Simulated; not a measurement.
Results of a calculation; reference values are marked as such.
Exchange energies: the exact (Fock) value of the Kohn-Sham orbitals and density-functional approximations, as 100 (|E| - |E exact|)/|E exact|, negative where the magnitude is too small. Species: S+ [Ne] 3s2 3p3; At2+ [Hg] 6p3; Bi [Hg] 6p3; Tb4+ [Xe] 4f7. Level of theory: non-relativistic Kohn-Sham, PBE, spin-polarised, spherical densities, point nucleus (a radial shooting solver on a logarithmic mesh with Libxc functionals). Every spin shell is full or empty, so the densities are truly spherical. Functionals are evaluated on that one density, not self-consistently.

[
 {"functional": "exact (hartree)", "S+": "-24.7588", "At2+": "-379.775", "Bi": "-366.134", "Tb4+": "-241.386"},
 {"functional": "LDA", "S+": "-7.97", "At2+": "-3.73", "Bi": "-3.76", "Tb4+": "-4.21"},
 {"functional": "PBE", "S+": "-0.55", "At2+": "-0.37", "Bi": "-0.36", "Tb4+": "-0.30"},
 {"functional": "revPBE", "S+": "-0.13", "At2+": "-0.29", "Bi": "-0.28", "Tb4+": "-0.19"},
 {"functional": "RPBE", "S+": "+0.02", "At2+": "-0.26", "Bi": "-0.25", "Tb4+": "-0.15"},
 {"functional": "OPTX", "S+": "+0.05", "At2+": "+1.93", "Bi": "+1.92", "Tb4+": "+1.67"},
 {"functional": "B86b", "S+": "+0.08", "At2+": "-0.04", "Bi": "-0.02", "Tb4+": "+0.08"},
 {"functional": "G96", "S+": "+0.07", "At2+": "+0.44", "Bi": "+0.45", "Tb4+": "+0.50"},
 {"functional": "APBE", "S+": "+0.59", "At2+": "+0.20", "Bi": "+0.22", "Tb4+": "+0.35"},
 {"functional": "Tao-Mo", "S+": "-0.13", "At2+": "-0.86", "Bi": "-0.85", "Tb4+": "-0.76"},
 {"functional": "MVS", "S+": "-0.21", "At2+": "+0.05", "Bi": "+0.06", "Tb4+": "+0.12"}
]

Time and hardware: 4 timed runs behind this took 0.19 to 0.46 s of wall time each, on one thread (processor not recorded).
